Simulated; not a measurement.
Total energies of (H2In-mu-OEt)2 (C₄H₁₄In₂O₂) from the program at PBE0-D4/def2-TZVP, gas phase (1 Eh = 27.2114 eV = 2625.5 kJ/mol). The reference geometry is relaxed at PBE-D4/def2-SVP.

Cartesian coordinates in Å:
```
In 0.734 0.248 -1.616
H 0.198 1.245 -2.918
H 2.047 -0.854 -1.335
O -1.074 -0.716 -0.797
C -1.140 -2.136 -0.699
C -2.536 -2.593 -0.300
In -1.396 0.514 1.005
H -2.654 1.635 0.633
H -0.945 -0.461 2.370
O 0.465 1.414 0.236
C 1.572 1.639 1.102
C 2.655 2.453 0.406
H -0.875 -2.578 -1.688
H -0.389 -2.526 0.032
H -2.812 -2.202 0.704
H -2.595 -3.698 -0.250
H -3.290 -2.233 -1.027
H 1.218 2.191 2.004
H 2.001 0.674 1.471
H 3.505 2.652 1.089
H 3.059 1.908 -0.475
H 2.251 3.423 0.054
```

```tsv
state	geometry	energy (Eh)
charge 0 singlet	reference	-691.37146
charge 1 doublet	reference	-691.02903
free In atom (doublet)	–	-190.11398
free H atom (doublet)	–	-0.50104
free O atom (triplet)	–	-75.01860
free C atom (triplet)	–	-37.80537
```

In the def2 sets In takes a core potential; there is no spin–orbit coupling.

(1) Work out the vertical ionisation energy to the doublet.

(2) What is the binding energy per atom against free atoms?

(1) E(charge 1 doublet) − E(charge 0 singlet) = -691.02903 − (-691.37146) = 0.34243 Eh = 9.32 eV. For comparison, −ε of the highest occupied level is 7.66 eV at this level, 1.66 eV less.

(2) Atoms: 2 × (-190.11398) + 14 × (-0.50104) + 2 × (-75.01860) + 4 × (-37.80537) = -688.50120 Eh. Binding: -688.50120 − (-691.37146) = 2.87026 Eh = 78.10 eV, or 3.55 eV for each of 22 atoms (no zero-point energy, no counterpoise term).

Timing: of two timed runs behind this (PBE0-D4/def2-TZVP single point; inputs of 22 atoms), the shorter needed 6.5 s of wall time and the longer 21 s, on one NVIDIA H100 GPU, with 2 threads of AMD EPYC 7R13. Launch command: `dft run in.yaml --threads 2 --pin off --events-out ev --progress --plain --max-ram 32768MiB --backend cuda --devices 0, --max-vram 18GiB`. The hosts and some GPUs were shared with other jobs. The program was a development build.
